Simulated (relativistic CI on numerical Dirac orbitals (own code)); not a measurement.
**One change at a time: Lv LX**

Base calculation: Dirac-Coulomb-Breit CI, orbitals from a KLI potential per configuration, model QED (radiative potential, 1s self-energy scaled to tabulated hydrogen-like ionisation energies up to Z = 110 and extrapolated), unscaled Slater integrals.

CI space (outside the closed core [Ar] 3d10): 4s2.4p6.4d10.4f11, 4s2.4p6.4d9.4f12, 4s2.4p6.4d8.4f13, 4s2.4p6.4d10.4f10.5s, 4s2.4p6.4d10.4f9.5s2, 4s2.4p5.4d10.4f12, 4s2.4p6.4d10.4f10.5p, 4s2.4p6.4d9.4f10.5s2, 4s2.4p4.4d10.4f13, 4s.4p6.4d10.4f12, 4s2.4p5.4d9.4f13, 4p6.4d10.4f13, 4s.4p6.4d9.4f13, 4s.4p5.4d10.4f13, 4s.4p6.4d10.4f11.5s, 4p6.4d10.4f12.5s. Levels of other configurations are missing.

Variants: (1) one mean potential for all configurations; (2) only the first configuration. Shifts of the energy above 4s2.4p6.4d10.4f11 4I°_15/2, in eV, for the lowest level and the first level of each name with at least 55 % of one term (blank where a level changes its place among those of its configuration and J or its character, or is not in the variant):

```
                     Level     Base    Δ(1)    Δ(2)
4s2.4p6.4d10.4f11 4I°_15/2    0.000   0.000   0.000
 4s2.4p6.4d10.4f11 2D°_5/2   18.929  -0.025  +0.841
4s2.4p6.4d10.4f11 4I°_13/2   45.445  +0.030  -0.023
 4s2.4p6.4d10.4f11 4F°_7/2   53.775  +0.018  +0.360
 4s2.4p6.4d10.4f11 4G°_9/2   57.919  +0.014  +0.378
 4s2.4p6.4d10.4f11 2P°_1/2   60.772  +0.009  +0.884
4s2.4p6.4d10.4f11 2I°_13/2   61.492  +0.011  +0.234
4s2.4p6.4d10.4f11 2L°_17/2   63.470  +0.009  -0.123
 4s2.4p6.4d10.4f11 4D°_7/2   65.281  +0.006  +0.577
 4s2.4p6.4d10.4f11 2G°_7/2   77.802  -0.011  +0.663
4s2.4p6.4d10.4f11 4I°_11/2   94.185  +0.055  +0.071
4s2.4p6.4d10.4f11 2K°_13/2  104.242  +0.044  +0.101
4s2.4p6.4d10.4f11 2L°_15/2  108.800  +0.039  -0.086
 4s2.4p6.4d10.4f11 4D°_1/2  111.596  +0.034  +0.687
  4s2.4p6.4d9.4f12 4K_17/2  539.463  -0.461        
  4s2.4p6.4d9.4f12 4H_13/2  542.245  -0.461        
  4s2.4p6.4d9.4f12 4I_15/2  549.075  -0.460
```

At this charge energies of transitions that change n are usually good to better than 1 %, and those within a shell (Δn = 0) to a few per cent.

Ionisation energy from the two ground configurations alone: base 3758.69 eV.

LS names give the leading component of a level, which can be under half, so a name can repeat, a term be missing and a line seem to break the LS rules.

Run times: 3 timed runs behind this needed 0.13 to 3 s of wall time each, on one thread (processor not recorded).
